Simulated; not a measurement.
Program: an electronic-structure code. Geometries: PBE0-D4/def2-TZVP. ΔE: electronic, gas phase. CCSD(T)/CBS is the MP2 limit (def2-TZVPP, def2-QZVPP) plus CCSD(T) − MP2 in def2-TZVPP, frozen cores. DFT in def2-TZVPP. B3LYP here is the variant with VWN-RPA as its local correlation; programs differ in this. One conformer a species, not always the lowest.

Reaction (ligand exchange at a B–O bond): `CCOB(C)Cl` + `CC(=O)O` → `CB(Cl)OC(C)=O` + `CCO`

```json
{"level": "PBE-D4", "ΔE (kJ/mol)": "50.9", "difference from CCSD(T)/CBS": "3.1"}
{"level": "r2SCAN-D4", "ΔE (kJ/mol)": "49.9", "difference from CCSD(T)/CBS": "2.1"}
{"level": "PBE", "ΔE (kJ/mol)": "50.5", "difference from CCSD(T)/CBS": "2.7"}
{"level": "B3LYP", "ΔE (kJ/mol)": "48.0", "difference from CCSD(T)/CBS": "0.2"}
{"level": "HF/def2-TZVPP", "ΔE (kJ/mol)": "43.6", "difference from CCSD(T)/CBS": "-4.2"}
{"level": "SCS-MP2/def2-TZVPP", "ΔE (kJ/mol)": "48.4", "difference from CCSD(T)/CBS": "0.6"}
{"level": "CCSD/def2-TZVPP", "ΔE (kJ/mol)": "46.8", "difference from CCSD(T)/CBS": "-1.0"}
{"level": "CCSD(T)/def2-TZVPP", "ΔE (kJ/mol)": "47.6", "difference from CCSD(T)/CBS": "-0.2"}
{"level": "HF/def2-QZVPP", "ΔE (kJ/mol)": "43.2", "difference from CCSD(T)/CBS": "-4.6"}
{"level": "HF/CBS(def2)", "ΔE (kJ/mol)": "43.1", "difference from CCSD(T)/CBS": "-4.7"}
{"level": "CCSD(T)/CBS", "ΔE (kJ/mol)": "47.8", "difference from CCSD(T)/CBS": "0"}
```

Largest T1 diagnostic among the species: 0.015.

In def2-TZVPP, CCSD(T) changes the Hartree–Fock value by +4.0 kJ/mol (the triples alone add +0.8 kJ/mol) and MP2 changes it by +6.5 kJ/mol.

CCSD(T)/CBS has its own doubt, a few kJ/mol and more with outer-core shells, so smaller differences from it don't rank the levels.

Wall-clock times of runs on species here (8 to 14 atoms): PBE-D4/def2-TZVPP single point (4 runs), 1.1 to 4.2 s each on 2 threads, plus one NVIDIA H100 GPU for 2 of the runs; PBE0-D4/def2-TZVP vibrational analysis (2 runs), 43 to 63 s each on 2 threads. The processor was AMD EPYC 7R13 (where recorded). Some hosts and some GPUs were shared, and the program was a development build.
